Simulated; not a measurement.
Results of a calculation; reference values are marked as such.
Species: Ra+. Configuration: [Rn] 7s1. Code: a radial shooting solver on a logarithmic mesh with Libxc functionals. Model: Dirac Kohn-Sham, PBE, spin-unpolarised, spherical densities, finite nucleus; Fermi nuclear charge, rms radius 5.7211 fm.

Normalised radial functions P(r) = r R(r) (large component), r in bohr:

r           5p3/2    6p1/2    7s1/2
0.003305   0.0211   0.0250   0.0371
0.003879   0.0278   0.0298   0.0391
0.004552   0.0365   0.0354   0.0406
0.005341   0.0477   0.0422   0.0414
0.006268   0.0619   0.0503   0.0411
0.007356   0.0797   0.0597   0.0395
0.008632   0.1017   0.0706   0.0363
0.01013    0.1284   0.0829   0.0311
0.01189    0.1600   0.0965   0.0236
0.01395    0.1963   0.1107   0.0137
0.01637    0.2363   0.1248   0.0015
0.01921    0.2779   0.1375  -0.0127
0.02254    0.3176   0.1468  -0.0279
0.02646    0.3498   0.1500  -0.0427
0.03105    0.3672   0.1443  -0.0549
0.03643    0.3606   0.1263  -0.0620
0.04275    0.3205   0.0934  -0.0611
0.05017    0.2390   0.0446  -0.0500
0.05888    0.1132  -0.0181  -0.0278
0.0691    -0.0503  -0.0882   0.0038
0.08108   -0.2316  -0.1539   0.0397
0.09592   -0.4032  -0.2003   0.0725
0.1126    -0.5011  -0.2047   0.0882
0.1321    -0.4882  -0.1570   0.0790
0.155     -0.3372  -0.0568   0.0417
0.1819    -0.0589   0.0777  -0.0169
0.2135     0.2852   0.2088  -0.0788
0.2505     0.5901   0.2882  -0.1190
0.294      0.7375   0.2742  -0.1155
0.345      0.6432   0.1526  -0.0608
0.4048     0.3001  -0.0496   0.0305
0.4751    -0.2092  -0.2673   0.1238
0.5575    -0.7387  -0.4182   0.1775
0.6542    -1.1359  -0.4346   0.1610
0.7678    -1.3013  -0.2911   0.0706
0.901     -1.2237  -0.0180  -0.0662
1.057     -0.9754   0.3102  -0.1998
1.241     -0.6662   0.6046  -0.2788
1.456     -0.3903   0.7962  -0.2694
1.709     -0.1948   0.8537  -0.1660
2.005     -0.0817   0.7864   0.0089
2.353     -0.0282   0.6343   0.2124
2.761     -0.0078   0.4506   0.3959
3.24      -0.0017   0.2819   0.5206
3.803     -0.0003   0.1542   0.5661
4.463     0.0000   0.0729   0.5326
5.237     0.0000   0.0291   0.4377
6.146     0.0000   0.0095   0.3138
7.212     0.0000   0.0025   0.1948
8.463     0.0000   0.0005   0.1024
9.932     0.0000   0.0001   0.0444
11.65     0.0000   0.0000   0.0155
13.68     0.0000   0.0000   0.0043

5p3/2: eigenvalue -154.77 eV, 3 radial nodes at r = 0.0660, 0.187, 0.446 bohr, <r> = 0.849 bohr, 90 % of the charge inside 1.21 bohr. 6p1/2: eigenvalue -26.356 eV, 4 radial nodes at r = 0.0564, 0.166, 0.391, 0.909 bohr, <r> = 1.91 bohr, 90 % of the charge inside 2.76 bohr. 7s1/2: eigenvalue -7.692 eV, 6 radial nodes at r = 0.0167, 0.0679, 0.174, 0.385, 0.837, 1.99 bohr, <r> = 4.31 bohr, 90 % of the charge inside 6.20 bohr.

Time and hardware: the run behind this took 0.25 s on one thread (processor not recorded).
